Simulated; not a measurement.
A set of 12 reactions (redistribution), with CCSD(T)/CBS values in kJ/mol:

| reaction | ΔE |
| --- | --- |
| `[F][GeH2][F]` + `C#C[SiH2]O` → `[OH][GeH]([F])[F]` + `C#C[SiH3]` | 41.4 |
| `OC[SiH2][SiH3]` + `[OH][Al]([O][SiH3])[O][SiH3]` → `OC[SiH2][SiH2]O` + `[SiH3][O][AlH][O][SiH3]` | 54.9 |
| `OBCCBr` + `[AlH2][N]([SiH3])[SiH3]` → `OBN([SiH3])[SiH3]` + `[AlH2][CH2]CBr` | 9.8 |
| `N[Si](N)(Cl)Cl` + `[SiH3][SiH2]CCl` → `N[Si](N)([SiH3])Cl` + `ClC[SiH2]Cl` | 13.2 |
| `[NH2][Hf]([F])([F])[Cl]` + `FC=[Se]` → `[F][Hf]([F])([F])[Cl]` + `NC=[Se]` | -183.5 |
| `[BH2][GeH2][CH3]` + `C[N](C)[Ge][OH]` → `[BH2][GeH]([CH3])[OH]` + `C[N](C)[GeH]` | 51.4 |
| `[OH][Ti]([OH])([OH])[Cl]` + `C[S][Mg][Cl]` → `[OH][Ti]([OH])([Cl])[Cl]` + `C[S][Mg][OH]` | 48.9 |
| `N[SiH]([SiH3])Cl` + `C=N[SiH2]NC` → `CN[SiH](N)[SiH3]` + `C=N[SiH2]Cl` | 3.3 |
| `[BH2][SnH2][CH3]` + `[SiH3]N[SiH2]O[SiH3]` → `[BH2][SnH]([CH3])[SiH3]` + `N[SiH2]O[SiH3]` | 20.9 |
| `[F][Al]([F])[SiH3]` + `[AlH2][S][SiH3]` → `[F][Al]([F])[S][AlH2]` + `[SiH3][SiH3]` | -67.2 |
| `CB(N)N` + `[AlH2][SiH2]Cl` → `CB(N)[SiH2]Cl` + `[NH2][AlH2]` | -4.8 |
| `[F][Al]([Cl])[Cl]` + `[F][GeH2][SiH2][SiH3]` → `[F][Al]([SiH3])[Cl]` + `[F][GeH2][SiH2]Cl` | 65.7 |

Calculated with an electronic-structure code (gas phase, PBE0-D4/def2-TZVP geometries, no zero-point term in ΔE). CCSD(T)/CBS adds triple-zeta CCSD(T) − MP2 to the extrapolated MP2 energy (def2 sets, frozen cores). This one scheme is used for every species. DFT in def2-TZVPP. B3LYP here is the variant with VWN-RPA as its local correlation; programs differ in this. Elements past krypton have def2 core potentials. For Br, Ge, Hf, Mg, Se, Sn, Ti outer-core shells are correlated without core-valence functions, which leaves a few kJ/mol of doubt a bond. Scalar relativity is left out up to krypton. One conformer a species, not always the lowest. Close contacts that the SMILES don't draw, and that count in the energies: Al···F 1.99 Å in `[F][Al]([F])[S][AlH2]`.

Q: Give the mean, mean absolute and largest difference (level minus CCSD(T)/CBS, kJ/mol) for: r2SCAN-D4, B3LYP-D4, ωB97X-V, ωB97M-V, B2PLYP, r2SCAN, PBE0, B3LYP, MP2/def2-TZVPP, HF/def2-QZVPP, MP2/def2-QZVPP, HF/CBS(def2), MP2/CBS(def2), CCSD/CBS(def2). (Best estimate.)

A: The calculation gave: 
```
         level  mean  mean absolute  largest
     r2SCAN-D4  -1.0            3.8    -11.6
      B3LYP-D4  -0.2            3.0     -8.9
       ωB97X-V   0.1            3.2      9.2
       ωB97M-V   0.1            2.9      6.8
        B2PLYP  -0.6            1.9     -7.4
        r2SCAN  -1.1            4.0    -11.7
          PBE0  -1.0            5.0    -11.2
         B3LYP  -0.6            4.2      8.8
MP2/def2-TZVPP  -0.4            2.3     -5.4
 HF/def2-QZVPP   2.0            8.9    -20.7
MP2/def2-QZVPP  -0.8            2.2     -7.7
  HF/CBS(def2)   2.0            8.9    -20.9
 MP2/CBS(def2)  -1.0            2.3     -8.5
CCSD/CBS(def2)   0.7            1.4      4.9
```

The largest T1 diagnostic in the set is 0.024, for `[OH][Ti]([OH])([Cl])[Cl]` (customary mark 0.02).

CCSD(T)/CBS is a level of theory with its own doubt, and the functionals carry their triple-zeta basis error, so these figures describe this set and don't rank the functionals.

Wall times of runs on species here (4 to 15 atoms): PBE0-D4/def2-TZVPP single point (48 runs), 0.65 to 14 s each on 2 to 8 threads, plus one NVIDIA H100 GPU for 2 of the runs; r2SCAN-D4/def2-TZVPP single point (48 runs), 1 to 14 s each on 2 to 8 threads, plus one NVIDIA H100 GPU for 2 of the runs; B97M-V/def2-TZVPP single point (36 runs), 1.2 to 18 s each on 2 to 8 threads; MP2/def2-QZVPP single point (46 runs), 4.9 to 61 s each on 2 to 8 threads, plus one NVIDIA H100 GPU for 2 of the runs; CCSD(T)/def2-QZVPP single point (2 runs), 16 to 77 s each on 2 to 4 threads; PBE0-D4/def2-TZVP vibrational analysis (36 runs), 8 s to 4.5 min each on 2 to 8 threads. They ran on various AMD EPYC, Arm Neoverse and Intel Xeon processors (where recorded). Some hosts and some GPUs were shared, so the times are rough. The program was a development build.
